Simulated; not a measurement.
SiH2Me(NHtBu) (C₅H₁₅NSi). Charge 0, multiplicity 3. Geometry r2SCAN-D4/def2-SVP, that of the neutral singlet.

```xyz
22

Si   -1.3756   -1.2577    0.2090
H    -1.1127   -2.2899   -0.8423
H    -0.9856   -1.8948    1.5167
C    -3.2032   -0.8399    0.2584
H    -3.8060   -1.7454    0.4320
H    -3.5303   -0.3926   -0.6937
H    -3.4316   -0.1288    1.0689
N    -0.5328    0.2220   -0.1513
C     0.9164    0.4645   -0.1379
C     1.6349   -0.7965   -0.6258
C     1.2188    1.6288   -1.0891
C     1.3942    0.8148    1.2814
H    -1.0548    1.0692    0.0674
H     2.7231   -0.6330   -0.6510
H     1.4452   -1.6518    0.0453
H     1.2982   -1.0713   -1.6375
H     0.8806    1.3874   -2.1085
H     2.2970    1.8543   -1.1163
H     0.6934    2.5427   -0.7633
H     1.1811   -0.0129    1.9769
H     0.8720    1.7124    1.6528
H     2.4777    1.0184    1.3079
```

At PBE0-D4/def2-TZVP a singlet of charge 0 lies 5.67 eV below the triplet at the same geometry.

(1) Estimate the α-spin orbital energies around the gap (eV) with PBE-D4/def2-TZVP, r2SCAN-D4/def2-TZVP, PBE0-D4/def2-TZVP.

Results:

(1) 
| orbital | PBE-D4/def2-TZVP | r2SCAN-D4/def2-TZVP | PBE0-D4/def2-TZVP |
| --- | --- | --- | --- |
| HOMO−5 | -9.03 | -9.48 | -10.63 |
| HOMO−4 | -8.54 | -8.85 | -9.93 |
| HOMO−3 | -8.42 | -8.75 | -9.85 |
| HOMO−2 | -7.95 | -8.20 | -9.24 |
| HOMO−1 | -7.57 | -8.00 | -9.05 |
| HOMO | -0.88 | -0.85 | -1.29 |
| LUMO | -0.18 | 0.15 | 0.57 |
| LUMO+1 | 0.32 | 0.57 | 1.08 |
| LUMO+2 | 0.44 | 0.86 | 1.16 |
| LUMO+3 | 0.96 | 1.34 | 1.76 |
| LUMO+4 | 1.14 | 1.53 | 1.94 |
| LUMO+5 | 1.21 | 1.71 | 2.06 |
| β HOMO | -7.84 | -8.08 | -9.13 |
| β LUMO | -6.21 | -5.80 | -5.07 |

Wall time of the runs with 22 atoms in the input: r2SCAN-D4/def2-TZVP single point, 3 s; PBE-D4/def2-TZVP single point, 3.2 s; PBE0-D4/def2-TZVP single point, 4 s. They ran on one NVIDIA H100 GPU, with 2 threads of AMD EPYC 7R13. Launch command: `dft run in.yaml --threads 2 --pin off --events-out ev --progress --plain --max-ram 20480MiB --backend cuda --devices 0, --max-vram 18GiB`. The times give a sense of scale, and aren't a controlled comparison. The hosts and some GPUs were shared, and the program was a development build.
